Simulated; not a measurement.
All-electron atom: Sg+ in [Rn] 5f14 6d3 7s2.

Method: Dirac Kohn-Sham, LDA (Slater exchange, Perdew-Wang correlation), spin-unpolarised, spherical densities, point nucleus; open shells are shared between the two j in proportion to 2j + 1; speed of light set to 411.108 atomic units (3 times the physical value, a model run); computed with a radial shooting solver on a logarithmic mesh with Libxc functionals.

Energy parts (eV):
| part | energy |
|---|---|
| total | -987900.55 |
| kinetic | 1009408.70 |
| electron-nucleus | -2362728.78 |
| Hartree | 380190.25 |
| exchange-correlation | -14770.72 |

Orbitals (lengths in bohr, moments of r in powers of bohr; <r^-3> diverges for s and p1/2; r(90%) holds 90 % of the orbital's charge):
orbital  occ.  eigenvalue (eV)  r(90%)  <r^-3>  small-component weight
1s1/2       2        -137144.5  0.0249       -                1.67e-02
2s1/2       2        -24713.98  0.0890       -                3.83e-03
2p1/2       2        -24022.44  0.0786       -                3.85e-03
2p3/2       4        -23449.29  0.0801   45230                3.77e-03
3s1/2       2        -6533.425   0.209       -                1.36e-03
3p1/2       2        -6186.136   0.201       -                1.36e-03
3p3/2       4        -6052.258   0.204   10700                1.34e-03
3d3/2       4        -5412.751   0.182    1974                1.33e-03
3d5/2       6        -5375.870   0.183    1902                1.32e-03
4s1/2       2        -1784.460   0.425       -                5.18e-04
4p1/2       2        -1616.379   0.426       -                5.07e-04
4p3/2       4        -1579.371   0.431    2967                4.99e-04
4d3/2       4        -1268.631   0.429   514.7                4.77e-04
4d5/2       6        -1259.132   0.431   494.1                4.74e-04
4f5/2       6        -825.0271   0.415   136.7                4.38e-04
4f7/2       8        -821.9853   0.416   135.3                4.37e-04
5s1/2       2        -416.6551   0.836       -                1.84e-04
5p1/2       2        -345.4151   0.867       -                1.73e-04
5p3/2       4        -335.4243   0.878   800.7                1.70e-04
5d3/2       4        -209.5612   0.959   121.4                1.45e-04
5d5/2       6        -207.3356   0.964   116.3                1.44e-04
5f5/2       6         -53.1052    1.25   21.49                9.60e-05
5f7/2       8         -52.6393    1.26   21.23                9.56e-05
6s1/2       2         -68.5672    1.85       -                4.34e-05
6p1/2       2         -47.1454    2.06       -                3.53e-05
6p3/2       4         -45.4964    2.10   131.6                3.42e-05
6d3/2     1.2         -15.0442    3.07   10.92                1.72e-05
6d5/2     1.8         -14.8463    3.09   10.38                1.70e-05
7s1/2       2         -11.3765    4.78       -                6.43e-06

The highest occupied level is 7s1/2 at -11.376 eV. The density falls to 0.001 e/bohr^3 at r = 4.75 bohr.

Cost: the calculation behind this took 0.24 s on one thread (processor not recorded).
